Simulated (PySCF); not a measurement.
**Ionisation energy of Bh⁸⁶⁺ by level of theory**

Bh⁸⁶⁺ [Ar] 3d3 [3d3/2^3, M_J = 3/2] → Bh⁸⁷⁺ [Ar] 3d2 [3d3/2^2, M_J = 2], as a difference of total energies. All numbers are calculated (PySCF 2.14, the two-component X2C-1e Hamiltonian, in an even-tempered Gaussian basis (14 s from 38 bohr⁻², ratio 2.8; 13 p from 50 bohr⁻², ratio 2.8; 8 d from 50 bohr⁻², ratio 2.8; 3 f from 160 bohr⁻², ratio 3)). Correlated levels: [Ne] frozen; the 58 highest virtual spinors dropped. "Screened" scales the spin-orbit matrix elements by Boettger's factors to mimic the two-electron term; Breit and QED terms are absent.

```json
{"method": "GHF (spin-free)", "ionisation energy (eV)": "12615.7"}
{"method": "GMP2 (spin-free)", "ionisation energy (eV)": "12615.6"}
{"method": "GHF (screened spin-orbit)", "ionisation energy (eV)": "12842.3"}
{"method": "GMP2 (screened spin-orbit)", "ionisation energy (eV)": "12843.2"}
```

Breit and QED terms and the two-electron picture change are absent.

The spin-free rows relax to the high-spin LS determinant and lack the spin-orbit shift.

The labels give the starting determinants; with spin-orbit coupling the two ends relaxed to ⟨J²⟩ = 3.75, ⟨L²⟩ = 7.64, ⟨S²⟩ = 2.31 and ⟨J²⟩ = 6.00, ⟨L²⟩ = 10.25, ⟨S²⟩ = 1.80.

For comparison: 12830 ± 240 eV (theoretical estimate listed by NIST; NIST Atomic Spectra Database, ionization energies).
